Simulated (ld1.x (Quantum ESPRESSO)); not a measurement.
## manganese (Mn): excitation energies, all-electron against TM

manganese (Mn), norm-conserving Troullier–Martins (Kleinman–Bylander form), made with ld1.x (Quantum ESPRESSO) 7.5 (LDA (PZ), fully relativistic). Core [Ne], reference 3s2 3p6 3d5 4s0 4p0 (charge +2). Waves: 3s (bound): rc 0.85 bohr; 3d (bound): rc 1.15 bohr; 3p (bound): rc 0.90 bohr. Local part: the p channel. Core correction: none.

Open shells are filled in proportion to 2j + 1 (rel_dist='average').

Energies are relative to the spin-unpolarised reference configuration 3s2 3p6 3d5 4s0 4p0; without spin polarisation the order of configurations can differ from experiment. The p channel is local and has no spin–orbit splitting in the pseudo-atom.

```
valence configuration  charge  ΔE all-electron (eV)  error AE − PS (meV)
  3s2 3p6 3d5 4s2 4p0       0               -24.531                 +111
  3s2 3p6 3d5 4s1 4p0      +1               -15.877                  +72
  3s2 3p6 3d4 4s0 4p0      +3                32.811                 +6.4
  3s1 3p6 3d5 4s2 4p0      +1                68.519                 +201
  3s2 3p6 3d5 4s0 4p1      +1               -11.061                  +12
  3s2 3p6 3d4 4s2 4p1       0               -16.612                 +192
3s2 3p6 3d5 4s1.5 4p0    +0.5               -21.065                  +95
```

Levels in the configuration 3s2 3p6 3d5 4s1 4p0:

| level | all-electron (eV) | pseudo (eV) |
| --- | --- | --- |
| 3s j=1/2 | -93.688 | -93.651 |
| 3p j=1/2 | -63.642 | -62.748 |
| 3p j=3/2 | -62.362 | -62.748 |
| 3d j=3/2 | -15.286 | -15.243 |
| 3d j=5/2 | -15.164 | -15.123 |
| 4s j=1/2 | -12.170 | -12.223 |

A Bessel basis up to 400 Ry misses an occupied level by 3.34 Ry, so cutoffs and ghosts were not judged. The potential misses its own reference levels by up to 0.9 eV.

Cost: the run behind this took 1.3 s of wall time on one thread (processor not recorded).
